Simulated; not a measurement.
Computed with an electronic-structure code on PBE0-D4/def2-TZVP structures; ΔE is electronic, products minus reactants. CCSD(T)/CBS is the MP2 limit (def2-TZVPP, def2-QZVPP) plus CCSD(T) − MP2 in def2-TZVPP, frozen cores. This one scheme is used for every species. DFT in def2-TZVPP. B3LYP here is the variant with VWN-RPA as its local correlation; programs differ in this. Elements past krypton have def2 core potentials. For Sb outer-core shells are correlated without core-valence functions, which leaves a few kJ/mol of doubt a bond. Each species was taken in one conformer, which may not be the lowest.

Consider the substitution at a C–Si bond: `SC[SiH2][SbH2]` + `[NH2][AlH2]` → `[AlH2][NH]CS` + `[SiH3][SbH2]`.

Problem. Is it downhill or uphill in electronic energy at CCSD(T)/CBS, and by how much? (An estimate is asked.)

Solution. Computed: Uphill: ΔE = +70.8 kJ/mol.

Problem. What do these levels give: PBE-D4, r2SCAN, B3LYP, SCS-MP2/def2-TZVPP, MP2/def2-QZVPP, CCSD/CBS(def2)? (Best estimate.)

Solution. The calculation gave: PBE-D4 62.6, r2SCAN 65.8, B3LYP 59.1, SCS-MP2/def2-TZVPP 67.1, MP2/def2-QZVPP 75.2, CCSD/CBS(def2) 70.2 kJ/mol.

Largest T1 diagnostic among the species: 0.014.

The D4 term adds +3.0 kJ/mol with B3LYP and +1.9 kJ/mol with PBE0; it sums over pairs of atoms, weighted by their polarisabilities, and B3LYP, whose exchange is more repulsive, gets the larger term. In def2-TZVPP, CCSD(T) changes the Hartree–Fock value by +8.1 kJ/mol (the triples alone add +0.5 kJ/mol) and MP2 changes it by +14.6 kJ/mol.

Wall-clock times of runs on species here (6 to 11 atoms): PBE-D4/def2-TZVPP single point (4 runs), 1.7 to 3.1 s each on 2 to 4 threads; PBE0-D4/def2-TZVP vibrational analysis (3 runs), 46 s to 2.2 min each on 2 threads. They ran on AMD EPYC 9R14 or Arm Neoverse V1 (where recorded). Some hosts were shared with other jobs. The program was a development build.
